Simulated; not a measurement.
Bond length: PBE against PBE0 for 7 species with Cl–Ga bonds (Å; each level at its own relaxed geometries; where no basis is named, def2-TZVP; DFT functionals carry a dispersion term only where D3 is named).

```
species                                              quantity    PBE   PBE0  PBE − PBE0
--------------------------------------------  ---------------  -----  -----  ----------
GaF2Cl, singlet                               mean Cl–Ga bond  2.114  2.096      +0.018
[Ga(Me)Cl]+ (SMILES [CH3][Ga+][Cl]), singlet  mean Cl–Ga bond  2.055  2.038      +0.017
GaCl3, singlet                                mean Cl–Ga bond  2.131  2.113      +0.018
[GaCl2]+, singlet                             mean Cl–Ga bond  2.040  2.024      +0.016
GaFCl2, singlet                               mean Cl–Ga bond  2.123  2.105      +0.018
Ga(Me)2Cl, singlet                            mean Cl–Ga bond  2.193  2.175      +0.018
GaCl(OH)2, singlet                            mean Cl–Ga bond  2.158  2.138      +0.020
```

Over these rows PBE lies above PBE0 in 7 and below it in 0. Mean signed difference +0.018 Å (median +0.018), mean absolute 0.018 Å. Range: +0.016 ([GaCl2]+, singlet) to +0.020 (GaCl(OH)2, singlet); nearest: [GaCl2]+, singlet.

PBE0 is itself an approximate functional, so these are differences between two approximations. How the rows were picked: each rests on the lowest structure that PBE0 found for a species, here main-group singlets alone whose bonds of this kind lie within 0.06 Å of each other, and only if it has the bonds drawn (isomer and cluster sets apart). 7 such values of this class stand on points that pass the checks (modes over 15 cm⁻¹, clear bonding, no singlet with degenerate open orbitals and, where defined, T1 under 0.022 for singlets or 0.03 for open shells and <S²> within 0.1 of the pure value); species with a large T1 in CCSD(T) are not taken. For 7 of them PBE reaches like points (same bonds, angles within 12°, torsions within 30°, angle sums at three-coordinate atoms within 8°) that pass too. All of them are shown. Differences are taken before rounding.
